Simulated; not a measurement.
Gas-phase electronic energies from the program, PBE0-D4/def2-TZVP geometries. CCSD(T)/CBS is the MP2 limit (def2-TZVPP, def2-QZVPP) plus CCSD(T) − MP2 in def2-TZVPP, frozen cores. DFT in def2-TZVPP. For Ge outer-core shells are correlated without core-valence functions, which leaves a few kJ/mol of doubt a bond. Scalar relativity is left out up to krypton. One conformer a species, not always the lowest.

`O[SiH2]C#[C][GeH3]` + `CBC` → `C[B](C)[GeH3]` + `C#C[SiH2]O`  (formal exchange of groups at a Ge–C bond)

CCSD(T)/CBS gives +5.2 kcal/mol.

**Question.** Another level gave +6.4 kcal/mol. Which?
A. PBE/def2-TZVPP
B. PBE-QIDH/def2-TZVPP
C. HF/def2-TZVPP
D. r2SCANh/def2-TZVPP

**Answer.** B. PBE-QIDH 6.4, r2SCANh 5.4, PBE 4.2, HF/def2-TZVPP 10.0 kcal/mol.

Largest T1 diagnostic among the species: 0.012.

From BLYP to BHLYP (50 % exact exchange), in def2-TZVPP and without D4, ΔE moves by +1.6 kcal/mol. Leaving LDA and LC-ωPBE aside and taking each functional with its dispersion term where it has one, the values, not all of them listed here, spread over 3.4 kcal/mol, from PBE-D4 to B2PLYP. LDA lies −1.6 kcal/mol from PBE without D4. In def2-TZVPP, CCSD(T) changes the Hartree–Fock value by −3.6 kcal/mol (the triples alone add −0.2 kcal/mol) and MP2 changes it by −2.4 kcal/mol.

CCSD(T)/CBS has its own doubt, a few kJ/mol and more with outer-core shells, so smaller differences from it don't rank the levels.

Wall-clock times of runs on species here (8 to 13 atoms): PBE-D4/def2-TZVPP single point (4 runs), 2.1 to 2.5 s each; PBE0-D4/def2-TZVPP single point (4 runs), 2.6 to 3 s each; PBE0-D4/def2-TZVP relaxation (4 runs), 18 to 31 s each; PBE0-D4/def2-TZVP vibrational analysis (4 runs), 88 s to 2.8 min each. They ran on 2 to 4 threads of Arm Neoverse V1 or Intel Xeon at 2.8 GHz (where recorded). Some hosts were shared, so the times are rough. The program was a development build.
